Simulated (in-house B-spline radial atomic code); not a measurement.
Successive ionisation energies of hassium; each step leads to the configuration of the next row (after the last: [Kr] 4d10 4f14 5s2 5p1). NIST's values go from ground level to ground level; the uncertainty of those that are theory runs from under 0.1 % in few-electron ions to several per cent in heavy many-electron ones. Computed with an all-electron radial atomic-structure program (B-spline basis): non-relativistic Hartree-Fock, average of the configuration, point nuclei.

For ions that NIST doesn't list, the configuration is carried over from the isoelectronic series.

This level leaves out relativity, spin-orbit splitting included, which matters for heavy ions.

```tsv
ion	configuration	ionisation energy (eV)	tabulated value (eV)	tabulated kind	computed minus tabulated (eV)	highest orbital	largest mean radius (bohr)
Hs35+	[Xe] 4f14 5d5	1193.4	1180	tabulated theory	13.4	5d	0.56666
Hs36+	[Xe] 4f14 5d4	1233.8	1253	tabulated theory	-19.2	5d	0.56323
Hs37+	[Xe] 4f14 5d3	1274.5	1294	tabulated theory	-19.5	5d	0.55985
Hs38+	[Xe] 4f14 5d2	?	?	tabulated theory	?	?	?
Hs39+	[Xe] 4f14 5d1	1357.1	1379	tabulated theory	-21.9	5d	0.55325
Hs40+	[Xe] 4f14	1543.1	-	-	-	5p	0.54069
Hs41+	[Kr] 4d10 4f14 5s2 5p5	1585.3	-	-	-	5p	0.53785
Hs42+	[Kr] 4d10 4f14 5s2 5p4	?	-	-	-	?	?
Hs43+	[Kr] 4d10 4f14 5s2 5p3	?	-	-	-	?	?
Hs44+	[Kr] 4d10 4f14 5s2 5p2	1713.6	-	-	-	5p	0.53044
```

Fill in the row of Hs38+.

ionisation energy (eV): 1315.7; tabulated value (eV): 1338; computed minus tabulated (eV): -22.3; highest orbital: 5d; largest mean radius (bohr): 0.55652.

Fill in the row of Hs42+.

ionisation energy (eV): 1627.8; highest orbital: 5p; largest mean radius (bohr): 0.53535.

Fill in the row of Hs43+.

ionisation energy (eV): 1670.6; highest orbital: 5p; largest mean radius (bohr): 0.53288.

Time and hardware: 11 timed runs behind this took 0.06 to 0.11 s of wall time each (median 0.11 s), on one thread (processor not recorded).
